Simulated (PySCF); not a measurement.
CoI(CO)4, C4CoIO4 (singlet state).
SMILES: `[O+]#[C-]->[Co]([I])(<-[C-]#[O+])(<-[C-]#[O+])<-[C-]#[O+]`

The closed-shell ground state was solved at several levels (PySCF, density fitting, gas phase). Geometry: PBE0-D3(BJ)/def2-SVP; no solvent, vibrations or thermal averaging. Atoms past krypton carry effective core potentials; spin–orbit coupling is left out.

| level | basis functions | HOMO (eV) | LUMO (eV) | gap (eV) | dipole (D) |
| --- | --- | --- | --- | --- | --- |
| PBE0/pcSseg-1 (pcSseg-2 on Co, def2-TZVP on I) | 259 | -7.11 | -2.77 | 4.34 | 2.50 |
| B3LYP/pcSseg-1 (pcSseg-2 on Co, def2-TZVP on I) | 259 | -6.88 | -3.05 | 3.83 | 2.40 |
| B3LYP/def2-SVPD | 241 | -6.90 | -3.13 | 3.77 | 2.36 |

(1) Estimate the row for PBE/pcSseg-1 (pcSseg-2 on Co, def2-TZVP on I), a basis of 259 functions; the other rows only guide the guess.

(2) Over all these levels, which gives the widest orbital gap and which the narrowest?

(3) In the pcSseg-1 (pcSseg-2 on Co, def2-TZVP on I) basis, how does the gap go with the fixed share of exact exchange?

(4) How far do the dipole and the HOMO energy spread over the levels?

Answers

(1) HOMO -6.03 eV, LUMO -4.03 eV, gap 2.00 eV, dipole 1.82 D.

(2) PBE0/pcSseg-1 (pcSseg-2 on Co, def2-TZVP on I) (global hybrid, 25 % exact exchange) has the widest, 4.34 eV, and PBE/pcSseg-1 (pcSseg-2 on Co, def2-TZVP on I) (GGA) the narrowest, 2.00 eV. The two share the basis. From the narrowest to the widest the HOMO moves by -1.08 eV and the LUMO by +1.26 eV.

(3) PBE (0 %) 2.00 eV; B3LYP (20 %) 3.83 eV; PBE0 (25 %) 4.34 eV. Each rise in the share widens the gap here.

(4) The dipole runs from 1.82 to 2.50 D (mean 2.27 D) and the HOMO from -7.11 to -6.03 eV.

Timing: 4 timed runs behind this (inputs of 10 atoms) took 72 s to 7.5 min of wall time each, on one thread of Arm Neoverse V1. For example: TDDFT B3LYP/def2-SVPD, 7.5 min. The hosts were shared with other jobs.
